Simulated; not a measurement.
The numbers below are computed, except where a source is named.
These are the eigenvalues of the occupied orbitals of an atom or ion with whole-number occupations (eV). Level of theory: Dirac Kohn-Sham, PBE, spin-unpolarised, spherical densities, finite nucleus; Fermi nuclear charge, rms radius of each element as measured or else 0.836 A^(1/3) + 0.57 fm (a radial shooting solver on a logarithmic mesh with Libxc functionals).

orbital  eigenvalue
1s1/2     -186719.9
2s1/2     -37762.82
2p1/2     -36802.19
2p3/2     -26503.32
3s1/2     -10087.55
3p1/2     -9611.926
3p3/2     -7128.260
3d3/2     -6375.434
3d5/2     -5945.963
4s1/2     -2863.458
4p1/2     -2630.177
4p3/2     -1925.669
4d3/2     -1560.786
4d5/2     -1445.835
4f5/2     -966.6773
4f7/2     -933.0050
5s1/2     -734.8972
5p1/2     -631.0687
5p3/2     -431.3179
5d3/2     -279.6047
5d5/2     -251.1627
6s1/2     -132.6104
6p1/2      -95.8666
5f5/2      -73.4441
5f7/2      -67.6146
6p3/2      -55.5307
6d3/2      -14.4270
7s1/2      -12.7132
6d5/2      -11.3313
7p1/2       -5.5195
7p3/2       -2.4629

Which element is it, and in what charge state? The configuration may be excited. Open shells, if any, are shared by 2j + 1.

Answer. Z = 111, roentgenium, charge 0: Rg in [Rn] 5f14 6d8 7s1 7p2. The list shows which subshells hold electrons but not how many an open one holds; the 1s level, -6861.8 hartree, gives Z - s = 117.1 by -(Z - s)^2/2, which with screening and relativity narrows Z to a few neighbours, and the depths of the outer levels then fix element, charge and occupations together.

The run behind this took 0.21 s of wall time on one thread of Arm Neoverse V2. The host was shared with other jobs.
